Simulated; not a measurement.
AlFH4OSi, SMILES `O[SiH](F)[AlH2]`. Total charge 0; spin multiplicity 1.

Z-matrix (Å, degrees):
```
Si
F 1 1.610
Al 1 2.471 2 110.8
O 1 1.646 2 109.7 3 -115.5
H 1 1.493 2 103.8 3 127.9
H 3 1.589 1 120.0 2 139.3
H 3 1.587 1 120.4 2 -41.5
H 4 0.959 1 118.7 2 -71.2
```

Problem. List the harmonic frequencies (cm⁻¹, unscaled) at PBE0-D4/def2-TZVP. (An estimate is asked.)

Solution. Computed: 58, 117, 176, 254, 338, 381, 450, 555, 732, 778, 821, 842, 891, 941, 1912, 1926, 2166, 3898.

Problem. Is this a minimum?

Solution. Yes, all 18 modes are real.

Problem. Give the ideal-gas thermochemistry at 298.15 K and 1 bar (rigid rotor, harmonic oscillator; point group C1, symmetry number 1).

Solution. Zero-point energy 103.1 kJ/mol; H(298) − E = 124.0 kJ/mol; entropy 345.6 J/(mol·K), of which translation 165.5, rotation 111.2, vibration 68.9; G(298) − E = 21.0 kJ/mol. Modes under 100 cm⁻¹ are hindered rotations or soft bends, so the harmonic entropy is rough.

Problem. And at 400, 500, 600, 800 and 1000 K?

Solution. 
```tsv
T (K)	H − E (kJ/mol)	S (J/mol/K)	G − E (kJ/mol)
400	135.4	378.3	-16.0
500	147.8	406.0	-55.2
600	161.1	430.3	-97.0
800	189.9	471.5	-187.4
1000	220.5	505.7	-285.2
```

Wall times of runs on this molecule (8 atoms): PBE0-D4/def2-TZVP relaxation, 41 s; PBE0-D4/def2-TZVP vibrational analysis, 82 s. They ran on 2 threads of Arm Neoverse V2. The hosts were shared, so the times are rough. The program was a development build.
